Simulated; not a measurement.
Pa V, configuration [Rn] 5f1.

All-electron calculation, Dirac Kohn-Sham, BLYP, spin-unpolarised, spherical densities, finite nucleus; open shells fill j = l - 1/2 first; Fermi nuclear charge, rms radius 5.6995 fm. Program: a radial shooting solver on a logarithmic mesh with Libxc functionals.

Energy parts (hartree):
total: -27285.2291
kinetic: 33180.9197
electron-nucleus: -70077.5510
Hartree: 10080.3778
exchange-correlation: -468.9756

Orbitals (lengths in bohr, moments of r in powers of bohr; r(90%) holds 90 % of the orbital's charge):
orbital	occ.	eigenvalue (hartree)	r(90%)	<r^2>	<r>
1s1/2	2	-4140.756	0.0257	0.0002703	0.01388
2s1/2	2	-771.3200	0.0909	0.003988	0.05750
2p1/2	2	-744.2911	0.0788	0.002751	0.04660
2p3/2	4	-611.0452	0.0922	0.003917	0.05669
3s1/2	2	-194.9860	0.221	0.02579	0.1497
3p1/2	2	-182.5348	0.213	0.02317	0.1406
3p3/2	4	-151.9274	0.238	0.02931	0.1588
3d3/2	4	-131.8474	0.213	0.02203	0.1370
3d5/2	6	-125.5993	0.220	0.02367	0.1424
4s1/2	2	-50.32191	0.467	0.1200	0.3258
4p1/2	2	-44.70054	0.470	0.1198	0.3242
4p3/2	4	-36.76505	0.521	0.1477	0.3605
4d3/2	4	-27.71240	0.531	0.1476	0.3579
4d5/2	6	-26.24819	0.546	0.1566	0.3688
4f5/2	6	-14.36240	0.559	0.1518	0.3596
4f7/2	8	-13.98492	0.567	0.1563	0.3651
5s1/2	2	-12.14600	0.964	0.5207	0.6825
5p1/2	2	-9.97807	1.01	0.5675	0.7109
5p3/2	4	-8.12469	1.12	0.6998	0.7897
5d3/2	4	-4.93432	1.29	0.8950	0.8879
5d5/2	6	-4.65935	1.33	0.9519	0.9158
5f5/2	1	-1.39403	2.17	2.273	1.381
5f7/2	0	-1.36286	2.22	2.363	1.408
6s1/2	2	-2.96523	2.09	2.444	1.482
6p1/2	2	-2.31928	2.33	2.985	1.635
6p3/2	4	-1.98343	2.60	3.729	1.828

The highest occupied level is 5f5/2 at -37.934 eV. For comparison, the ionisation energy in NIST's Atomic Spectra Database is 44.3 eV (theoretical). In exact Kohn-Sham theory the highest level is minus the ionisation energy, but local and semilocal functionals leave it too shallow, through self-interaction and a potential that decays too fast; potentials with the right tail come closer. Summed over all electrons, <r^2> = 47.55 bohr^2, which gives a Langevin (diamagnetic) susceptibility term of -37.7 x 10^-6 cm^3/mol.

Beside tabulated values, note that spin-unpolarised runs miss the spin-polarisation part of the exchange energy of open shells.

Timing: the run behind this took 0.17 s (wall time) on one thread (processor not recorded).
